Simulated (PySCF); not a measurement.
An unknown is described by computed data only.

Elements present: C, F, H and O. Monoisotopic mass: 124.0324 u.

- NMR, other nuclei: isotropic shieldings of nuclei other than C and H, by class: -76 (1 O), 164 (1 F) ppm [GIAO B97-2/pcSseg-2]
- Dipole: 3.98 D [B97-2/pcSseg-2]
- 13C NMR: chemical shifts (computed TMS as zero) by class: 166.3 (1 C), 142.1 (1 C), 139.9 (2 C), 135.2 (2 C), 132.5 (1 C) ppm [GIAO B97-2/pcSseg-2]
- Rotational structure: rotational constants A, B, C: 3.875, 1.226, 0.931 GHz [PBE0-D3(BJ)/def2-TZVP]
- 1H NMR: chemical shifts (computed TMS as zero) by class: 8.51 (2 H), 7.93 (1 H), 7.78 (2 H) ppm [GIAO B97-2/pcSseg-2]

The electronic properties come from PySCF, for the isolated species, density fitting. Levels stand in brackets. Isolated species at its PBE0-D3(BJ)/def2-TZVP geometry (one conformer only). Each NMR value is the plain mean over a class of atoms that symmetry, rotation or inversion makes alike.

Problem. Which formula fits the mass and the elements?

Solution. C7H5FO (calculated 124.0324). No other formula that holds each of these elements comes within 0.0003 u with a fitting electron parity and a possible valence count.

Problem. Propose a structure and show how it fits.

Solution. Numbering: `[O:1]=[C:2]([F:3])[c:4]1[cH:5][cH:6][cH:7][cH:8][cH:9]1`. Its formula, C7H5FO, gives 5 degrees of unsaturation: 1 ring and 4 π bonds in the structure found (Kekulé form). 7 carbons fall into 5 classes; from least to most shielded: acyl halide carbon [C2] (166.3 ppm), aromatic CH carbon [C7] (142.1 ppm), aromatic CH carbon [C5/C9] (139.9 ppm, 2 C, up to 2.5 ppm apart in this geometry), aromatic CH carbon [C6/C8] (135.2 ppm, 2 C), substituted aromatic carbon [C4] (132.5 ppm). Hydrogen classes from least to most shielded: 2 H on the ortho carbons, C5/C9 (8.51 ppm), 1 H on the para carbon, C7 (7.93 ppm), 2 H on the meta carbons, C6/C8 (7.78 ppm). The other shieldings belong to: -76 ppm, carbonyl oxygen [O1]; 164 ppm, acyl fluorine [F3]. The optimised geometry has point group Cs and is an asymmetric top. Structure: `O=C(F)c1ccccc1`. Computed isomers that give other values at the same levels: `O=Cc1cccc(F)c1` (13C chemical shifts (computed TMS as zero) by class: 196.9 (1 C), 173.6 (1 C), 145.2 (1 C), 137.4 (1 C), 128.9 (1 C), 127.8 (1 C), 127.0 (1 C) ppm); `O=Cc1ccc(F)cc1` (13C chemical shifts (computed TMS as zero) by class: 195.5 (1 C), 177.4 (1 C), 140.6 (2 C), 138.9 (1 C), 121.9 (2 C) ppm); `O=Cc1ccccc1F` (13C chemical shifts (computed TMS as zero) by class: 192.4 (1 C), 176.6 (1 C), 143.4 (1 C), 136.8 (1 C), 130.2 (1 C), 130.0 (1 C), 122.1 (1 C) ppm). The assignments are read from this structure; whether some other isomer fits the data as well wasn't checked.

Conformer computed: `[O:1]=[C:2]([F:3])[c:4]1[cH:5][cH:6][cH:7][cH:8][cH:9]1`: O1–C2–C4–C5 -179°.

Wall times with 14 atoms in the input: B97-2/pcSseg-2 NMR shielding (4 runs), 38 s to 3.5 min each; PBE0-D3(BJ)/def2-TZVP geometry optimisation, 4.2 min. They ran on 2 threads of various AMD EPYC and Intel Xeon processors. Each time covers all that its run computed. The hosts were shared, so the times are rough.
